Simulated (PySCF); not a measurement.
²⁹Si chemical shifts

[PySCF 2.14: shieldings: GIAO PBE0/pcSseg-1; geometry from GFN2-xTB; in vacuum; one computed conformer; no relativistic terms; equivalent nuclei averaged]

Shieldings were converted by a linear fit to measured shifts: ²⁹Si (scatter 8.9 ppm rms, 25.8 ppm with the 6 outliers that the fit left out vs TMS, solution or neat liquid). A few per cent of atoms miss by over 2 rms, more outside the fitted compound classes.

Problem. Give the ²⁹Si shifts of `C[S@@](=O)CC(=O)O[SiH3]`, `C=C(C)[Si@H](N)O[SiH3]`, `CC(C)C[SiH2][SiH2][SiH2]F`, `[SiH3]Oc1ccoc1`, `C=C(C[SiH3])C(=C)COC`.

Solution. 
```tsv
compound	environment	δ (ppm)
C[S@@](=O)CC(=O)O[SiH3]	silicon bonded to O, 3 H	-39.0
[CH2:1]=[C:2]([CH3:3])[Si@H:4]([NH2:5])[O:6][SiH3:7]	Si4: silicon bonded to C, N, O, H	-34.3
[CH2:1]=[C:2]([CH3:3])[Si@H:4]([NH2:5])[O:6][SiH3:7]	Si7: silicon bonded to O, 3 H	-45.0
[CH3:1][CH:2]([CH3:3])[CH2:4][SiH2:5][SiH2:6][SiH2:7][F:8]	Si7: silicon bonded to F, Si, 2 H	7.4
[CH3:1][CH:2]([CH3:3])[CH2:4][SiH2:5][SiH2:6][SiH2:7][F:8]	Si5: silicon bonded to C, Si, 2 H	-66.8
[CH3:1][CH:2]([CH3:3])[CH2:4][SiH2:5][SiH2:6][SiH2:7][F:8]	Si6: silicon bonded to 2 Si, 2 H	-116.2
[SiH3]Oc1ccoc1	silicon bonded to O, 3 H	-39.2
C=C(C[SiH3])C(=C)COC	silicon bonded to C, 3 H	-58.8
```

Run times: 5 timed runs behind this (PBE0/pcSseg-1 NMR shielding; inputs of 13 to 23 atoms) took 17 s to 4 min of wall time each (median 45 s), on one thread of various Arm Neoverse and Intel Xeon processors (where recorded). Some hosts were shared with other jobs.
